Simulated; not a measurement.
He I, 2 electrons, occupied as [He].

All-electron calculation, scalar-relativistic Kohn-Sham, r2SCAN, spin-unpolarised, spherical densities, finite nucleus; meta-GGA in the generalised Kohn-Sham scheme; Gaussian nuclear charge, rms radius 1.6755 fm. Program: a radial shooting solver on a logarithmic mesh with Libxc functionals.

Energy parts (hartree):
part                    energy
total                 -2.90510
kinetic                2.87300
electron-nucleus      -6.75521
Hartree                2.04195
exchange-correlation  -1.06484

Orbitals (lengths in bohr, moments of r in powers of bohr; r(max) is where P^2 peaks; r(90%) holds 90 % of the orbital's charge):
orbital  occ.  eigenvalue (hartree)  r(max)     <r>  r(90%)
1s          2              -0.60774  0.5615  0.9358    1.72

The highest occupied level is 1s at -16.537 eV. For comparison, the ionisation energy in NIST's Atomic Spectra Database is 24.587 eV (measured). In exact Kohn-Sham theory the highest level is minus the ionisation energy, but local and semilocal functionals leave it too shallow, through self-interaction and a potential that decays too fast; potentials with the right tail come closer.

Cost: the run behind this took 0.05 s (wall time) on one thread (processor not recorded).
